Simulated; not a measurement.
Isomers of C8H16, relaxed with PBE0-D4/def2-TZVP; electronic energies, one conformer each and not always the lowest. Functionals use def2-TZVPP; CBS adds triple-zeta CCSD(T) − MP2 to the MP2 limit of def2-TZVPP and def2-QZVPP.

(1) Order them by energy at frozen-core CCSD(T)/CBS, lowest first. (An estimate is asked.)
A. `C[C@@H]1CCC[C@H](C)C1`
B. `C=C(C)CC(C)(C)C`
C. `CC(C)/C=C/C(C)C`
D. `CCC1CCCCC1`
E. `CC[C@@H]1CCC[C@H]1C`

(2) How do r2SCAN-D4, PBE-D4, B3LYP, ωB97M-V place them (kcal/mol, against `C[C@@H]1CCC[C@H](C)C1`)? (Estimate.)

Results:

(1) A (0.0 kcal/mol), D (2.6 kcal/mol), E (6.7 kcal/mol), B (19.7 kcal/mol), C (20.7 kcal/mol).

(2) The program gave:
| isomer | r2SCAN-D4 | PBE-D4 | B3LYP | ωB97M-V |
| --- | --- | --- | --- | --- |
| `CCC1CCCCC1` | 2.6 | 2.2 | 1.9 | 2.5 |
| `CC[C@@H]1CCC[C@H]1C` | 7.0 | 6.1 | 6.1 | 6.5 |
| `CC(C)/C=C/C(C)C` | 20.7 | 20.0 | 15.0 | 21.3 |
| `C=C(C)CC(C)(C)C` | 20.2 | 20.0 | 17.7 | 20.4 |

B3LYP here is the variant with VWN-RPA as its local correlation; programs differ in this.

Wall-clock times of runs on species here (24 atoms): PBE-D4/def2-TZVPP single point (5 runs), 3.6 to 15 s each; CCSD(T)/def2-TZVPP single point (5 runs), 27 to 61 s each. They ran on one NVIDIA H100 GPU, with 4 to 5 threads of AMD EPYC 7R13. The hosts and some GPUs were shared with other jobs. The program was a development build.
